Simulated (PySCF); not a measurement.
# Atomic charges by several schemes

Species: C3H8ClFSi2.
Z-matrix (Å and degrees, GFN2-xTB geometry), rows numbered from 1:
```
F 
C   1  1.3705
Si  2  1.8882  1  113.65
C   2  1.3289  1  117.86  3  -179.89
C   4  1.4875  2  125.63  1     2.09
Si  5  1.9138  4  110.43  2    99.11
Cl  6  2.0174  5  108.25  4    60.39
H   3  1.4634  2  107.97  1   -54.84
H   3  1.4617  2  106.93  1  -175.07
H   3  1.4639  2  109.01  1    64.59
H   4  1.0792  2  117.18  1   179.45
H   5  1.0912  4  109.68  2  -139.80
H   5  1.0895  4  109.94  2   -21.27
H   6  1.4592  5  110.47  4   -57.80
H   6  1.4614  5  109.39  4   178.54
```

Density: PBE0/pcSseg-1 (PySCF); schemes: Mulliken, IAO, Hirshfeld and ESP-fitted. Isolated species at its GFN2-xTB geometry (one conformer only).

Task: For which atoms does the sign change between the 4 schemes (beyond +0.03 e in one, beyond −0.03 e in another)?

Result: For none.

Task: Do the Mulliken, IAO, Hirshfeld and ESP-fitted schemes agree on where the charge is highest?

Result: All schemes agree: Mulliken Si6 (+0.710); IAO Si6 (+0.818); Hirshfeld Si6 (+0.356); ESP-fitted Si6 (+0.355).

Task: Do the Mulliken, IAO, Hirshfeld and ESP-fitted schemes agree on where the charge is lowest?

Result: The schemes don't all agree: Mulliken C5 (-0.470); IAO C5 (-0.550); Hirshfeld C5 (-0.158); ESP-fitted C4 (-0.260).

Task: Give the atomic charges in each scheme.

Result: In e:

| atom | environment | Mulliken | IAO | Hirshfeld | ESP-fitted |
| --- | --- | --- | --- | --- | --- |
| F1 | vinyl fluorine | -0.301 | -0.289 | -0.094 | -0.134 |
| C2 | vinylic C–F carbon | +0.045 | -0.007 | -0.019 | +0.006 |
| Si3 | SiH3 silicon | +0.531 | +0.606 | +0.316 | +0.303 |
| C4 | alkene CH carbon | -0.267 | -0.177 | -0.067 | -0.260 |
| C5 | sp3 carbon bound to silicon | -0.470 | -0.550 | -0.158 | -0.223 |
| Si6 | chlorine-bound silicon | +0.710 | +0.818 | +0.356 | +0.355 |
| Cl7 | silicon-bound chlorine | -0.325 | -0.317 | -0.122 | -0.191 |
| H8 | Si–H hydrogen | -0.078 | -0.111 | -0.070 | -0.057 |
| H9 | Si–H hydrogen | -0.094 | -0.114 | -0.067 | -0.067 |
| H10 | Si–H hydrogen | -0.078 | -0.113 | -0.070 | -0.061 |
| H11 | vinylic hydrogen | +0.130 | +0.163 | +0.046 | +0.174 |
| H12 | methylene hydrogen | +0.167 | +0.165 | +0.050 | +0.123 |
| H13 | methylene hydrogen | +0.162 | +0.170 | +0.045 | +0.133 |
| H14 | Si–H hydrogen | -0.058 | -0.119 | -0.070 | -0.033 |
| H15 | Si–H hydrogen | -0.074 | -0.126 | -0.074 | -0.069 |

Mean size of the charges over all atoms: IAO 0.256 e, Mulliken 0.233 e, ESP-fitted 0.146 e, Hirshfeld 0.108 e. Each set sums to the total charge, 0, to within 0.001 e. The IAO scheme counts the electrons in orthogonalised intrinsic atomic orbitals, a minimal basis polarised so that it spans the occupied orbitals exactly.

Task: How many electrons does the Hirshfeld scheme count on Si3?

Result: Z − q = 14 − (+0.316) = 13.684.

Task: Sum the charges by element, for elements with more than one atom.

Result: 
```
element  atoms  Mulliken     IAO  Hirshfeld  ESP-fitted
      C      3    -0.692  -0.734     -0.244      -0.476
     Si      2    +1.242  +1.425     +0.671      +0.658
      H      8    +0.077  -0.085     -0.211      +0.142
```

Task: How closely do the schemes follow one another over all atoms?

Result: Correlation coefficient and root-mean-square difference: Mulliken with IAO 0.99, 0.055 e; IAO with Hirshfeld 0.98, 0.199 e; Mulliken with ESP-fitted 0.97, 0.140 e; Mulliken with Hirshfeld 0.96, 0.170 e; IAO with ESP-fitted 0.95, 0.179 e; Hirshfeld with ESP-fitted 0.92, 0.073 e.

The PBE0/pcSseg-1 NMR shielding run behind this (15 atoms in its input) took 51 s on one thread of Arm Neoverse N1, with a peak memory of 0.81 GiB. The host was shared, so the time is rough.
